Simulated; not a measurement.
Reactions of BClH₆Si₂ (`B[SiH]([SiH3])Cl`).

Calculated with an electronic-structure code (gas phase, PBE0-D4/def2-TZVP geometries, no zero-point term in ΔE). CCSD(T)/CBS adds triple-zeta CCSD(T) − MP2 to the extrapolated MP2 energy (def2 sets, frozen cores). This one scheme is used for every species. Functionals use def2-TZVPP. def2 core potentials past Kr. For Br, Sn, Te outer-core shells are correlated without core-valence functions, which leaves a few kJ/mol of doubt a bond. Scalar relativity is left out up to krypton. Each species was taken in one conformer, which may not be the lowest. Close contacts that the SMILES don't draw, and that count in the energies: Br···B 2.50 Å in `B[SiH](Cl)Br`; H···Al 1.99 Å in `B[NH][AlH][Cl]`.

```tsv
reaction	B2PLYP (kcal/mol)	CCSD(T)/CBS(def2) (kcal/mol)
`B[SiH]([SiH3])Cl` + H₂O → `B[SiH](O)[SiH3]` + HCl	3.3	4.8
`B[SiH]([SiH3])Cl` + HBr → `B[SiH](Cl)Br` + SiH₄	-21.9	-21.6
`B[SiH]([SiH3])Cl` + `BO` → `BBO` + `[SiH3][SiH2]Cl`	1.8	2.5
`B[SiH]([SiH3])Cl` + `[NH2][AlH][Cl]` → `B[NH][AlH][Cl]` + `[SiH3][SiH2]Cl`	-32.6	-32.6
`B[SiH]([SiH3])Cl` + H–F → `F[SiH]([SiH3])Cl` + BH₃	-36.4	-33.8
`B[SiH]([SiH3])Cl` + `C[SiH2][TeH]` → `C[SiH2][Te][SiH3]` + `B[SiH2]Cl`	-13.3	-14.1
`B[SiH]([SiH3])Cl` + `[SnH4]` → `B[SiH](Cl)[SnH3]` + SiH₄	-6.2	-7.9
`B[SiH]([SiH3])Cl` + `O[SiH3]` → `B[SiH]([SiH3])O[SiH3]` + HCl	-0.6	-0.7
`B[SiH]([SiH3])Cl` + `[SiH3]C1=CN1` → `[SiH3]C1=CN1[SiH3]` + `B[SiH2]Cl`	-5.5	-4.4
`B[SiH]([SiH3])Cl` + H₂O → `O[SiH]([SiH3])Cl` + BH₃	-27.2	-25.0
```

Largest T1 diagnostic: 0.014, for `[SiH3]C1=CN1[SiH3]`.

Wall-clock times of runs on species here (2 to 14 atoms): PBE0-D4/def2-TZVPP single point (25 runs), 0.15 to 6 s each; PBE0-D4/def2-TZVP relaxation (25 runs), 0.65 s to 3 min each; CCSD(T)/def2-TZVPP single point (25 runs), 0.25 s to 11 min each; PBE0-D4/def2-TZVP vibrational analysis (23 runs), 0.8 s to 3.2 min each. They ran on 2 to 4 threads of various AMD EPYC, Arm Neoverse and Intel Xeon processors (where recorded). Some hosts were shared, so the times are rough. The program was a development build.
